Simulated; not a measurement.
Reactions of C2H4AlClSi (`C#C[SiH2][AlH][Cl]`).

Program: an electronic-structure code. Geometries: PBE0-D4/def2-TZVP. ΔE: electronic, gas phase. CCSD(T)/CBS is the MP2 limit (def2-TZVPP, def2-QZVPP) plus CCSD(T) − MP2 in def2-TZVPP, frozen cores. This one scheme is used for every species. Functionals use def2-TZVPP. Each species was taken in one conformer, which may not be the lowest. Close contacts that the SMILES don't draw, and that count in the energies: O···B 1.68 Å in `BCO`.

```
                                                                           reaction  CCSD(T)/CBS(def2) (eV)
                           `C#C[SiH2][AlH][Cl]` + H–F → `C#C[SiH2]F` + `[AlH2][Cl]`                       ?
                      `C#C[SiH2][AlH][Cl]` + `BCO` → `BC[O][AlH][Cl]` + `C#C[SiH3]`                   -1.40
                 `C#C[SiH2][AlH][Cl]` + `C#CNC` → `C#C[SiH2]C#C` + `C[NH][AlH][Cl]`                   -1.87
                         `C#C[SiH2][AlH][Cl]` + `BO` → `BO[SiH2]C#C` + `[AlH2][Cl]`                       ?
                        `C#C[SiH2][AlH][Cl]` + H–F → `F[SiH2][AlH][Cl]` + acetylene                       ?
                                `C#C[SiH2][AlH][Cl]` + H₂ → `C#C[SiH2][AlH2]` + HCl                    1.60
                             `C#C[SiH2][AlH][Cl]` + H₂ → `C#C[SiH3]` + `[AlH2][Cl]`                   -0.13
`C#C[SiH2][AlH][Cl]` + `[SiH3]N[SiH3]` → `[SiH3][N]([SiH3])[AlH][Cl]` + `C#C[SiH3]`                   -1.10
                       `C#C[SiH2][AlH][Cl]` + CH₃SH → `C[S][AlH][Cl]` + `C#C[SiH3]`                   -1.11
                  `C#C[SiH2][AlH][Cl]` + `N=C=O` → `O=C=[N][AlH][Cl]` + `C#C[SiH3]`                   -1.47
```

Task: Fill in the missing values. (Estimate.)

Result: Computed: `C#C[SiH2][AlH][Cl]` + H–F → `C#C[SiH2]F` + `[AlH2][Cl]`: -1.29 eV; `C#C[SiH2][AlH][Cl]` + `BO` → `BO[SiH2]C#C` + `[AlH2][Cl]`: -0.83 eV; `C#C[SiH2][AlH][Cl]` + H–F → `F[SiH2][AlH][Cl]` + acetylene: -0.77 eV.

Largest T1 diagnostic: 0.018, for `N=C=O`.

Wall times of runs on species here (2 to 12 atoms): PBE0-D4/def2-TZVPP single point (23 runs), 0.05 to 9.5 s each on 2 to 4 threads, plus one NVIDIA H100 GPU for one of the runs; PBE0-D4/def2-TZVP vibrational analysis (22 runs), 0.15 s to 4.6 min each on 2 to 4 threads, plus one NVIDIA H100 GPU for one of the runs. They ran on various AMD EPYC, Arm Neoverse and Intel Xeon processors (where recorded). Some hosts and some GPUs were shared, and the program was a development build.
